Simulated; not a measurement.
Species: Np25+. Configuration: [Xe] 4f14 (the NIST ground configuration). Calculated with a radial shooting solver on a logarithmic mesh with Libxc functionals: scalar-relativistic Kohn-Sham, r2SCAN, spin-polarised, spherical densities, finite nucleus; meta-GGA in the generalised Kohn-Sham scheme; Fermi nuclear charge, rms radius 5.7436 fm.

Unscreened Slater integrals over Kohn-Sham orbitals (cm^-1). They are taken over the spin-up orbitals.

\begin{tabular}{lr}
integral & value \\ \hline
F0(5p,5p) & 290790 \\
F2(5p,5p) & 157310 \\
F0(5p,5s) & 302650 \\
G1(5p,5s) & 202240 \\
F0(5p,4f) & 354810 \\
F2(5p,4f) & 116590 \\
G2(5p,4f) & 35988 \\
G4(5p,4f) & 33589 \\
F0(5p,4d) & 353620 \\
F2(5p,4d) & 119100 \\
G1(5p,4d) & 33457 \\
G3(5p,4d) & 34145 \\
F0(5s,5s) & 317000 \\
F0(5s,4f) & 380140 \\
G3(5s,4f) & 44521 \\
F0(5s,4d) & 378740 \\
G2(5s,4d) & 44753 \\
F0(4f,4f) & 585860 \\
F2(4f,4f) & 304430 \\
F4(4f,4f) & 197140 \\
F6(4f,4f) & 143730 \\
F0(4f,4d) & 571750 \\
F2(4f,4d) & 285190 \\
F4(4f,4d) & 185110 \\
G1(4f,4d) & 309720 \\
G3(4f,4d) & 207250 \\
G5(4f,4d) & 150340 \\
F0(4d,4d) & 566500 \\
F2(4d,4d) & 289100 \\
F4(4d,4d) & 195460 \\
\end{tabular}

Time and hardware: the calculation behind this took 0.24 s of wall time on one thread (processor not recorded).
